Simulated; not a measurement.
Species: WH6 (charge -1, doublet). The spin state was set by rule; other spins were not relaxed. 
Geometry from a B3LYP-D3(BJ)/def2-TZVP optimisation:
```
W
H 1 1.7334
H 1 1.7334 2 115.62
H 1 1.7363 2 66.99 3 118.51
H 1 1.7363 2 124.42 4 -39.87
H 1 1.7509 2 122.18 4 59.70
H 1 1.8028 2 74.72 4 177.21
```
Charge -1, spin multiplicity 2.

Wanted: vertical ionisation energy (to the singlet state of charge +0; each state is the SCF solution reached for its spin; for the singlet T1 is 0.039), in eV. Cores are frozen in the correlated levels unless marked. UHF or UKS for open shells. Spin-orbit coupling is left out. The frozen core is the preceding noble-gas configuration, with the filled d and f shells of earlier blocks. Past Kr the def2 sets carry scalar-relativistic core potentials. Anions need diffuse functions: def2-D sets add few. 

```csv
level,program,vertical ionisation energy (eV)
PBE0/def2-TZVPD,unnamed code,2.46
BHLYP/def2-TZVPD,unnamed code,2.45
wB97M-V/def2-TZVPD,unnamed code,2.46
SCS-MP2/def2-SVPD,unnamed code,(withheld)
SCS-MP2/def2-TZVPPD,unnamed code,2.27
CCSD/def2-SVPD,unnamed code,(withheld)
```

Task: Fill in the missing entries.

Result: 
- SCS-MP2/def2-SVPD, vertical ionisation energy (eV): 2.25
- CCSD/def2-SVPD, vertical ionisation energy (eV): 2.36
